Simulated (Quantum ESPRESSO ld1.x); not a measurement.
Results of a calculation; reference values are marked as such.
All-electron atom: Ra3+ in [Hg] 6p5. Level of theory: Dirac Kohn-Sham, PW91, spin-unpolarised, spherical densities, point nucleus; open shells fill j = l - 1/2 first (ld1.x of Quantum ESPRESSO 7.5).

Unscreened Slater integrals over Kohn-Sham orbitals (hartree). Large and small components are both included. Empty in this configuration: 6d3/2.

\begin{tabular}{lr}
integral & value \\ \hline
F0(6p3/2,6p3/2) & 0.43678 \\
F2(6p3/2,6p3/2) & 0.24041 \\
F0(6p3/2,6p1/2) & 0.45872 \\
G2(6p3/2,6p1/2) & 0.24167 \\
F0(6p3/2,6s1/2) & 0.47915 \\
G1(6p3/2,6s1/2) & 0.28910 \\
F0(6p3/2,5d5/2) & 0.53206 \\
F2(6p3/2,5d5/2) & 0.17598 \\
G1(6p3/2,5d5/2) & 0.054466 \\
G3(6p3/2,5d5/2) & 0.051355 \\
F0(6p3/2,6d3/2) & 0.36170 \\
F2(6p3/2,6d3/2) & 0.18048 \\
G1(6p3/2,6d3/2) & 0.20404 \\
G3(6p3/2,6d3/2) & 0.12886 \\
F0(6p1/2,6p1/2) & 0.48617 \\
F0(6p1/2,6s1/2) & 0.51239 \\
G1(6p1/2,6s1/2) & 0.35076 \\
F0(6p1/2,5d5/2) & 0.58301 \\
G3(6p1/2,5d5/2) & 0.076619 \\
F0(6p1/2,6d3/2) & 0.37180 \\
G1(6p1/2,6d3/2) & 0.16716 \\
F0(6s1/2,6s1/2) & 0.54501 \\
F0(6s1/2,5d5/2) & 0.63905 \\
G2(6s1/2,5d5/2) & 0.12278 \\
F0(6s1/2,6d3/2) & 0.38078 \\
G2(6s1/2,6d3/2) & 0.098815 \\
F0(5d5/2,5d5/2) & 0.89274 \\
F2(5d5/2,5d5/2) & 0.47276 \\
F4(5d5/2,5d5/2) & 0.32041 \\
F0(5d5/2,6d3/2) & 0.40467 \\
F2(5d5/2,6d3/2) & 0.095066 \\
G2(5d5/2,6d3/2) & 0.023236 \\
G4(5d5/2,6d3/2) & 0.019924 \\
F0(6d3/2,6d3/2) & 0.31975 \\
F2(6d3/2,6d3/2) & 0.17366 \\
\end{tabular}

Time and hardware: the run behind this needed 0.92 s (wall time) on one thread (processor not recorded).
